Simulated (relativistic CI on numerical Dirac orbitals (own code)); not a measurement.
## Sensitivity of the levels of Fm⁵⁰⁺ to α and to the nuclear radius

Calculated at this level of theory: Dirac-Coulomb-Breit CI, KLI orbitals optimised for each configuration, derivatives by finite differences, unscaled Slater integrals, QED left out (own radial code, finite nucleus).

Configuration list (outside the closed core [Ar] 3d10 4p6 4d10): 4s2 4f4, 4s2 4f3 5s, 4s2 4f3 5p, 4s2 4f2 5s2, 4s 4f5, 4f4 5s2. Levels of other configurations are missing.

With x = (α/α₀)² − 1 an excitation energy changes as ω = ω₀ + qx; K = 2q/ω₀ is the relative enhancement. Terms are leading LS components, so labels can repeat. The field-shift factor is F = δν/δ⟨r²⟩ for the transition from the lowest level.

Lowest level 4s2 4f4 5I_4.

```csv
Level,ω₀ (cm⁻¹),q (cm⁻¹),F (GHz/fm²)
4s2 4f4 3F_2,55447,-5660,1
4s2 4f4 5I_5,150789,171500,28
4s2 4f4 3P_0,169911,3575,6.17
4s2 4f4 5I_4,183553,161800,27.7
4s2 4f4 5F_1,195806,168600,28.9
4s2 4f4 3K_6,196541,176500,30.4
4s2 4f4 3L_7,205653,166400,29.4
4s2 4f4 3G_3,210390,166500,29.3
4s2 4f4 3M_8,211055,160100,28.9
4s2 4f4 5G_2,214969,166700,29.4
4s2 4f4 5G_3,222099,168600,29.9
4s2 4f4 3P_2,233651,173900,31
4s2 4f4 3G_5,253274,171700,31.5
```

At this charge energies of transitions that change n are usually good to better than 1 %, and those within a shell (Δn = 0) to a few per cent.

**Question.** Which transition from the lowest level has the largest |K|?

**Answer.** 4s2 4f4 5I_5 at 150789 cm⁻¹, K = 2.27.
